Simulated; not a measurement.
`BNC(C)C` + H₂ → `BNCC` + CH₄ at 298.15 K and 1 bar (hydrogenolysis of a C–C bond).

Computed with an electronic-structure code on PBE0-D4/def2-TZVP structures; ΔE is electronic, products minus reactants. CBS: MP2 limit from def2 TZ/QZ plus the TZ coupled-cluster correction, frozen cores. This one scheme is used for every species. One conformer a species, not always the lowest.

| species | CCSD(T)/CBS energy (Eh) | H − E (kJ/mol) | S (J/(mol·K)) |
| --- | --- | --- | --- |
| `BNC(C)C` | -199.71335 | 369.9 | 328.6 |
| H₂ | -1.17544 | 35.1 | 130.4 |
| `BNCC` | -160.44809 | 293.3 | 299.8 |
| CH₄ | -40.46206 | 127.4 | 186.2 |

H − E and S are ideal-gas, rigid-rotor, harmonic terms from PBE0-D4/def2-TZVP, for one conformer and one mirror image of each species. For small species the MP2-based limit differs from directly extrapolated CCSD(T) by up to some mEh (0.8 for H₂); such offsets cancel only in part. 1 Eh = 2625.50 kJ/mol, R = 8.31446 J/(mol·K).

By hand: ΔE, ΔH, ΔS and ΔG.

ΔE = (-160.44809) + (-40.46206) − (-199.71335) − (-1.17544) = -0.02136 Eh = -56.1 kJ/mol. Δ(H − E) = 293.3 + 127.4 − 369.9 − 35.1 = 15.7, so ΔH = -40.4 kJ/mol. ΔS = 299.8 + 186.2 − 328.6 − 130.4 = 27.0 J/(mol·K). ΔG = -40.4 − 298.15 × (27.0)/1000 = -48.5 kJ/mol.

By hand: the equilibrium constant, and the temperature at which ΔG would vanish if ΔH and ΔS stayed fixed.

log₁₀ K = −ΔG/(RT ln 10) = 8.5. ΔH and −TΔS have one sign here, so there is no such temperature.

ΔH outweighs TΔS. A doubt of 5 kJ/mol in ΔE shifts log₁₀ K by 0.9 here. Other conformers and mirror images would add mixing entropy, several J/(mol·K) or more a flexible species. These are equilibria of isolated gas molecules and say nothing of rates. Largest T1 diagnostic: 0.012 (customary marks: 0.02 for closed shells, 0.045 for open ones).

Wall-clock times of runs on species here (2 to 15 atoms): PBE0-D4/def2-TZVP relaxation (4 runs), 0.15 to 28 s each; PBE0-D4/def2-TZVP vibrational analysis (4 runs), 0.15 s to 2.9 min each. They ran on 2 to 4 threads of Arm Neoverse V2 (where recorded). Some hosts were shared, and the program was a development build.
